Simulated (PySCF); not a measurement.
## Ions at one geometry of RaF2

PySCF 2.14.0, RKS PBE0, Ra CRENBL with ECP78, F def2-SVP; non-relativistic Hamiltonian with scalar-relativistic core potentials where named; density fitting; no spin-orbit coupling; singlets restricted, open shells unrestricted. The geometry is relaxed for charge 0, singlet, vacuum:

```xyz
3

Ra    0.0000    0.0000   -0.3837
F     1.8603    0.0000    0.9660
F    -1.8603    0.0000    0.9660
```

Energies count from the relaxed state; an electron taken off or put on is at rest in vacuum. Charges and spins are Mulliken's.

| state | energy (eV) | spin squared | charge on Ra1 (e) | spin on Ra1 (e) | dipole about the centre of mass (D) |
| --- | --- | --- | --- | --- | --- |
| charge 0, singlet, vacuum | 0.00 | 0.00 | 1.17 | 0.00 | 7.77 |
| charge +1, doublet, vacuum | 9.90 | 0.76 | 1.56 | 0.00 | 4.48 |

Problem. What does the state charge -1, doublet, vacuum give?

Solution. energy (eV) -0.59, spin squared 0.75, charge on Ra1 (e) 0.21, spin on Ra1 (e) 1.01, dipole about the centre of mass (D) 0.24.

With an electron taken off (doublet) the charges change, summed by element, by Ra +0.39 e, F +0.61 e. The vertical ionisation energy is 9.90 eV, against −ε(HOMO) = 7.49 eV of the relaxed state. The level lies 2.4 eV too high, as is usual for semilocal functionals and global hybrids, which keep a self-interaction error.

With an electron put on (doublet) the charges change, summed by element, by Ra -0.96 e, F -0.04 e. The vertical electron affinity is 0.59 eV, against −ε(LUMO) = 1.64 eV of the relaxed state. The basis has no diffuse functions, which an added electron needs. The added electron's level lies above zero.

Open shells may have lower solutions than those found.

Time and hardware: 4 timed runs behind this (inputs of 3 atoms) took 0.7 to 8 s of wall time each, on 2 threads of Arm Neoverse V2. The hosts were shared, so the times are rough.
